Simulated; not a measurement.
Species: Pm2+. Configuration: [Xe] 4f5. All-electron calculation, Dirac Kohn-Sham, BP86, spin-unpolarised, spherical densities, finite nucleus; open shells fill j = l - 1/2 first; Fermi nuclear charge, rms radius 4.962 fm. Program: a radial shooting solver on a logarithmic mesh with Libxc functionals.

Unscreened Slater integrals over Kohn-Sham orbitals (hartree). Large and small components are both included. Empty in this configuration: 4f7/2.

| integral | value |
|---|---|
| F0(4f5/2,4f5/2) | 0.91878 |
| F2(4f5/2,4f5/2) | 0.41932 |
| F4(4f5/2,4f5/2) | 0.25980 |
| F0(4f5/2,5p3/2) | 0.61935 |
| F2(4f5/2,5p3/2) | 0.22426 |
| G2(4f5/2,5p3/2) | 0.13147 |
| G4(4f5/2,5p3/2) | 0.098264 |
| F0(4f5/2,5p1/2) | 0.64564 |
| G2(4f5/2,5p1/2) | 0.14750 |
| F0(4f5/2,5s1/2) | 0.70316 |
| G3(4f5/2,5s1/2) | 0.15091 |
| F0(4f5/2,4f7/2) | 0.91218 |
| F2(4f5/2,4f7/2) | 0.41585 |
| F4(4f5/2,4f7/2) | 0.25757 |
| G2(4f5/2,4f7/2) | 0.41515 |
| G4(4f5/2,4f7/2) | 0.25716 |
| G6(4f5/2,4f7/2) | 0.18409 |
| F0(5p3/2,5p3/2) | 0.52732 |
| F2(5p3/2,5p3/2) | 0.28410 |
| F0(5p3/2,5p1/2) | 0.54095 |
| G2(5p3/2,5p1/2) | 0.28900 |
| F0(5p3/2,5s1/2) | 0.56861 |
| G1(5p3/2,5s1/2) | 0.37449 |
| F0(5p3/2,4f7/2) | 0.61722 |
| F2(5p3/2,4f7/2) | 0.22536 |
| G2(5p3/2,4f7/2) | 0.13380 |
| G4(5p3/2,4f7/2) | 0.099711 |
| F0(5p1/2,5p1/2) | 0.55606 |
| F0(5p1/2,5s1/2) | 0.58691 |
| G1(5p1/2,5s1/2) | 0.40086 |
| F0(5p1/2,4f7/2) | 0.64325 |
| G4(5p1/2,4f7/2) | 0.11077 |
| F0(5s1/2,5s1/2) | 0.62471 |
| F0(5s1/2,4f7/2) | 0.70018 |
| G3(5s1/2,4f7/2) | 0.15247 |
| F0(4f7/2,4f7/2) | 0.90568 |
| F2(4f7/2,4f7/2) | 0.41248 |
| F4(4f7/2,4f7/2) | 0.25540 |
| F6(4f7/2,4f7/2) | 0.18281 |

Timing: the calculation behind this took 0.13 s (wall time) on one thread (processor not recorded).
